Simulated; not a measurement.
`CC(C)(C)[O][Ge][Cl]` + `CC(C)(C)[O][Ge][F]` → `[F][Ge][Cl]` + `CC(C)(C)[O][Ge][O]C(C)(C)C`  (redistribution)

Program: an electronic-structure code. Geometries: PBE0-D4/def2-TZVP. ΔE: electronic, gas phase. CCSD(T)/CBS is the MP2 limit (def2-TZVPP, def2-QZVPP) plus CCSD(T) − MP2 in def2-TZVPP, frozen cores. Functionals use def2-TZVPP. For Ge outer-core shells are correlated without core-valence functions, which leaves a few kJ/mol of doubt a bond. Scalar relativity is left out up to krypton. One conformer a species, not always the lowest.

```json
{"level": "r2SCANh", "ΔE (kJ/mol)": "28.0"}
{"level": "HF/CBS(def2)", "ΔE (kJ/mol)": "29.7"}
```

**Question.** What does CCSD(T)/CBS give? (Estimate.)

**Answer.** The program gave: +28.3 kJ/mol. The listed levels differ from it by -0.3, 1.4 kJ/mol.

Largest T1 diagnostic among the species: 0.014.

The D4 term adds +3.9 kJ/mol with B3LYP and +2.1 kJ/mol with PBE0; it sums over pairs of atoms, weighted by their polarisabilities, and B3LYP, whose exchange is more repulsive, gets the larger term. Leaving LDA and LC-ωPBE aside and taking each functional with its dispersion term where it has one, the values, not all of them listed here, spread over 7.5 kJ/mol, from r2SCAN-D4 to BLYP-D4. At CCSD(T), def2-SVP lies +11.7 kJ/mol from the extrapolated value and def2-TZVPP +1.3 kJ/mol.

B3LYP here is the variant with VWN-RPA as its local correlation; programs differ in this.

CCSD(T)/CBS has its own doubt, a few kJ/mol and more with outer-core shells, so smaller differences from it don't rank the levels.

Wall times of runs on species here (3 to 29 atoms): BLYP-D4/def2-TZVPP single point (4 runs), 1 to 7 s each on 2 to 11 threads, plus one NVIDIA H100 GPU for 3 of the runs; PBE0-D4/def2-TZVP vibrational analysis (3 runs), 35 s to 2.3 min each on 2 to 4 threads, plus one NVIDIA H100 GPU for 2 of the runs. The processor was AMD EPYC 7R13 (where recorded). Some hosts and some GPUs were shared, and the program was a development build.
